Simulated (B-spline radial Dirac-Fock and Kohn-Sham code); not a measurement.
**Elastic scattering of 200 eV electrons by atomic actinium**

The computed values come from a B-spline atomic structure program: relativistic (Dirac) partial waves in the static field of the Dirac-Fock atom with Furness-McCarthy exchange, without polarisation or absorption potentials. Below a few hundred eV the neglected polarisation potential matters, most of all at small angles.

The run's input, task.json:

```json
{"items": [{
  "Z": 89,
  "q": 0,
  "cfg": [[1, 0, 2], [2, 0, 2], [2, 1, 6], [3, 0, 2], [3, 1, 6], [3, 2, 10], [4, 0, 2], [4, 1, 6], [4, 2, 10], [4, 3, 14], [5, 0, 2], [5, 1, 6], [5, 2, 10], [6, 0, 2], [6, 1, 6], [6, 2, 1], [7, 0, 2]],
  "A": 227,
  "rrms": 5.6697,
  "do": "elastic",
  "energies": [[200, 0]],
  "theta": [0, 1, 2, 3, 5, 7, 10, 15, 20, 25, 30, 40, 50, 60, 70, 80, 90, 100, 110, 120, 130, 140, 150, 160, 170, 180]
}]}
```

Command: `python xray2_run.py task.json out`

```tsv
θ (°)	dσ/dΩ (a₀²/sr)	Sherman function
0	231	0.000
1	226	0.000
2	213	-0.001
3	193	-0.002
5	142	-0.003
7	91.8	-0.006
10	41.4	-0.011
15	14.7	-0.009
20	11.9	0.017
25	10.3	0.042
30	7.17	0.069
40	1.56	0.141
50	0.786	-0.209
60	1.86	-0.158
70	1.62	-0.104
80	0.708	0.017
90	0.310	0.299
100	0.224	0.271
110	0.121	-0.121
120	0.248	-0.274
130	0.538	-0.141
140	0.461	-0.106
150	0.0741	-0.148
160	0.127	0.112
170	0.796	0.020
180	1.22	0.000
```

Question: What integrated cross sections go with this distribution?

Answer: The total elastic cross section is 29.1 a₀², the first transport cross section 6.99 a₀² and the second, weighted with (3/2) sin²θ, 11.1 a₀². The mean deflection is ⟨1 − cos θ⟩ = 0.240, and 6.2 % of the collisions scatter beyond 90°.

On this grid of angles the cross section has minima near 50°, 110°, 150°, from interference among the few low partial waves with large phase shifts.
